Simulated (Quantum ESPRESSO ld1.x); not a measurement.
Results of a calculation; reference values are marked as such.
One sound ld1.x (Quantum ESPRESSO 7.5) input for neutral curium gives E = -31366.55 hartree in 36 iterations:

```
 &input
    zed=96.0,
    iswitch=1,
    rel=2,
    dft='PBE',
    config='[Rn] 5f7 6d1 7s2',
    verbosity='high',
    lsmall=.true.,
    prefix='ld1',
    max_out_wfc=37,
    file_charge='ld1.rho',
 /
```

Changed or added lines, one case at a time, and what came of them:

- config='[Rn] 5f7 6d1 7s2 7s4': refused. The program stops in el_config with "wrong occupancy:4": an s shell holds at most 2 electrons.
- cau_fact=64.07: crashed. The program stops in dirsol with "no classical turning point found": with c below Z the Dirac equation of a point nucleus has no 1s solution.
- config='[Cd] 5f7 6d1 7s2': refused. The program stops in el_config with "wrong core: Cd": the cores known are He, Ne, Ar, Kr, Xe, Hg and Rn.
- lsd=1: refused. The program stops in ld1_readin with "local spin density and spin-orbit not allowed": spin polarisation goes with rel = 0 or 1 alone.
- dx=0.001: refused. The program stops in do_mesh with "ndmx is too small": the mesh holds 3500 points at most, so dx, xmin and rmax must fit that.
- config='[Rn] 5f7 6d1 7s2 8s1': refused. The program stops in el_config with "wrong main quantum number": the config string takes n from 1 to 7 alone.
- config='[Rn] 5f7 6d1 7s2 2d1': refused. The program stops in el_config with "main/angular quantum number mismatch": l must be smaller than n.
